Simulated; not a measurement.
Reactions of CH4O2SeSi (`O=C(O)[SiH2][SeH]`).

Program: an electronic-structure code. Geometries: PBE0-D4/def2-TZVP. ΔE: electronic, gas phase. CCSD(T)/CBS is the MP2 limit (def2-TZVPP, def2-QZVPP) plus CCSD(T) − MP2 in def2-TZVPP, frozen cores. This one scheme is used for every species. For Se outer-core shells are correlated without core-valence functions, which leaves a few kJ/mol of doubt a bond. Scalar relativity is left out up to krypton. One conformer a species, not always the lowest.

Question: Order these by ΔE at CCSD(T)/CBS, lowest first. (Estimate.)
A. `O=C(O)[SiH2][SeH]` → `O=C([SeH])O[SiH3]`
B. `O=C(O)[SiH2][SeH]` + `C#C` → `C#C[SiH2]C(=O)O` + H₂Se
C. `O=C(O)[SiH2][SeH]` + CH₃SH → `CS[SiH2][SeH]` + `O=CO`
D. `O=C(O)[SiH2][SeH]` → `[SiH3][SeH]` + `O=C=O`
E. `O=C(O)[SiH2][SeH]` + H₂ → `[SiH3][SeH]` + `O=CO`

Answer: C (-18.5 kcal/mol), E (-7.6 kcal/mol), D (-4.7 kcal/mol), A (-1.8 kcal/mol), B (+6.6 kcal/mol).

Largest T1 diagnostic: 0.018, for `O=C=O`.

Wall times of runs on species here: MP2/def2-QZVPP single point (5 runs), 7.5 to 38 s each. They ran on 2 to 4 threads of various AMD EPYC and Arm Neoverse processors (where recorded). Some shared hosts; development build.
